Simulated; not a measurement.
Cost and result up the ladder for Co(C5H4SeMe)(CO)2 (C₈H₇CoO₂Se) (19 atoms). The state is a singlet with charge 0. Geometry: PBE-D4/def2-SVP.

```csv
atom,x (Å),y (Å),z (Å)
Co1,0.6594,-1.2998,0.5845
C2,-0.2732,0.4653,0.0649
Se3,-0.9741,1.7647,1.2910
C4,-1.5540,3.0482,-0.0840
C5,-1.0163,-0.6288,-0.5148
C6,-0.1120,-1.3381,-1.3534
C7,1.1725,-0.6489,-1.3500
C8,1.0717,0.4710,-0.4901
H9,-1.9894,3.9098,0.4583
H10,-2.3246,2.5963,-0.7366
H11,-0.6899,3.3888,-0.6845
H12,-2.0651,-0.8685,-0.3087
H13,-0.3380,-2.2494,-1.9208
H14,2.0626,-0.9634,-1.9078
H15,1.8529,1.1997,-0.2468
C16,1.3162,-2.8947,0.6956
O17,1.7589,-3.9698,0.7586
C18,0.7086,-1.0696,2.2957
O19,0.7339,-0.9127,3.4487
```

The program on 2 threads of AMD EPYC 7R13 on a shared host and a share (18 GiB) of an NVIDIA H100 80GB HBM3. Times are rough, and most runs start from the orbitals of an earlier one. No level here is sound enough to serve as a yardstick. Binding counts from free atoms at the same level (Co quartet, C triplet, Se triplet, H doublet, O triplet; other spins of the atoms weren't run), without zero-point energy or a counterpoise term.

Single mean-field runs in def2-TZVP are fitted with def2-universal-jkfit.

Run but left out: MP2/def2-TZVP, CCSD(T)/def2-SVP (restricted singlet, unstable towards broken spin symmetry).

| level | functions | wall time | binding energy per atom (eV) | remarks |
| --- | --- | --- | --- | --- |
| LDA (SPW92)/def2-TZVP | 445 | 3.2 s | 5.70 | restricted SCF unstable in HF |
| PBE-D4/def2-SVP | 238 | 3.2 s | 5.14 | restricted SCF unstable in HF |
| PBE-D4/def2-TZVP (with forces) | 445 | 3.4 s | 5.04 | restricted SCF unstable in HF |
| PBE0-D4/def2-SVP | 238 | 3.8 s | 4.87 | restricted SCF unstable in HF |
| PBE0-D4/def2-TZVP (with forces) | 445 | 4.3 s | 4.80 | restricted SCF unstable in HF |
| r2SCAN-D4/def2-TZVP | 445 | 4.5 s | 4.84 | restricted SCF unstable in HF |
| ωB97M-V/def2-TZVP | 445 | 7 s | 4.75 | restricted SCF unstable in HF |
| ωB97X-V/def2-TZVP | 445 | 7 s | 4.75 | restricted SCF unstable in HF |
